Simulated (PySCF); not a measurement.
**NQR parameters of SMILES [O+]#[C-]->[Mo]12345(<-[C-]#[O+])(<-[C-]#[O+])<-[cH]6[cH]->1[cH]->2[cH]->3[cH]->4[cH]->56, C9H6MoO3**

Bonds: Mo1-C2, Mo1-C3, Mo1-C4, Mo1-C5, Mo1-C6, Mo1-C7, Mo1-C14, Mo1-C16, Mo1-C18, C2-C3, C2-C7, C3-C4, C4-C5, C5-C6, C6-C7, C14-O15, C16-O17, C18-O19. C2 carries H8; C3 carries H9; C4 carries H10; C5 carries H11; C6 carries H12; C7 carries H13.

[PySCF 2.14 with density-fitted X2C routines: field gradients with picture change; PBE0/pcSseg-1 (x2c-TZVPall-2c with s functions decontracted on Mo), two-component X2C with spin–orbit coupling (screened-nuclear two-electron part), no solvent, Gaussian nuclear model, PBE0-D3(BJ)/def2-SVP geometry]

Quadrupole moments (barn): 95Mo -0.022, 17O -0.02558. Density functionals give field gradients at transition metals only roughly, most of all for d10 centres.

Q: Give Vzz, the asymmetry η and eQq/h.

A: 
| nucleus | atoms | Vzz (au) | η | eQq/h (MHz) |
| --- | --- | --- | --- | --- |
| 95Mo | Mo1 | 0.225 | 0.05 | -1.16 |
| 17O | O15/O17/O19 | -0.106 | 0.31 | 0.64 |

Q: What do the heavy atoms' gradients become without picture change?

A: 
```tsv
atoms	with picture change	without
Mo1	0.225	0.206
```

Vzz in au. Without picture change the untransformed operator acts on decoupled orbitals, whose amplitude near the nucleus is too large, though p and d parts of opposite sign can make the total fall.

The PySCF run behind this (19 atoms in its input) took 13 min of wall time on one thread of Arm Neoverse V2, with a peak memory of 2.5 GiB. The host was shared with other jobs.
